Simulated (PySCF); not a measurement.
Isolated molecule, fast rotation and ring inversion assumed for equivalent nuclei, non-relativistic Hamiltonian, a single conformation. GFN2-xTB structure; σ from GIAO-PBE0/pcSseg-1; PySCF 2.14.

Referencing at the same level of theory: 1H, 13C against TMS. Shifts are as computed. Against solution values, carbons near 30 ppm lie about +3 ppm off and those near 130 ppm about +5 ppm. Of 1211 compounds with measured shifts, 218 miss one by over three times the rms of a fit or turn the order of signals round; such compounds aren't used in these exercises.

(1) Order these molecules by the shift of their most deshielded carbon-bound hydrogen, lowest δ first.
A. CC(C)[C@H]1C[C@](F)(C(=O)F)C1
B. C#C[P@@]1(=O)C=C1OC
C. CC#CC([SiH3])([SiH3])C(F)(F)F
D. CCn1cpc(C)c1

(2) Order these molecules by the shift of their most shielded carbon-bound hydrogen, lowest δ first.
A. CC#CC([SiH3])([SiH3])C(F)(F)F
B. CC(C)[C@H]1C[C@](F)(C(=O)F)C1
C. C#C[P@@]1(=O)C=C1OC
D. CCn1cpc(C)c1

(3) How many 13C and 1H signals does each give (equivalence by symmetry and fast rotation, but not about amide C–N or C=N bonds)? `C#C[P@@]1(=O)C=C1OC`, `CC#CC([SiH3])([SiH3])C(F)(F)F`, `CCn1cpc(C)c1`, `CC(C)[C@H]1C[C@](F)(C(=O)F)C1`

Answers

(1) C (2.10 ppm, hydrogen on a propargylic methyl carbon), A (2.78 ppm, hydrogen on an sp3 CH2 in a ring), B (6.66 ppm, hydrogen on a β carbon of an enol-ether or enamine type C=C), D (7.88 ppm, hydrogen on an aromatic CH next to a ring nitrogen).

(2) B (0.93 ppm, hydrogen on a methyl carbon), D (1.39 ppm, hydrogen on a methyl carbon), A (2.10 ppm, hydrogen on a propargylic methyl carbon), C (2.51 ppm, hydrogen on a terminal alkyne carbon).

(3) C#C[P@@]1(=O)C=C1OC: 5 C, 3 H; CC#CC([SiH3])([SiH3])C(F)(F)F: 5 C, 2 H; CCn1cpc(C)c1: 6 C, 5 H; CC(C)[C@H]1C[C@](F)(C(=O)F)C1: 6 C, 5 H.

Run times: 4 timed runs behind this (PBE0/pcSseg-1 NMR shielding; inputs of 13 to 23 atoms) needed 27 s to 1.8 min of wall time each, on one thread of Arm Neoverse N1 or Arm Neoverse V1 (where recorded). Some hosts were shared with other jobs, which can slow a run.
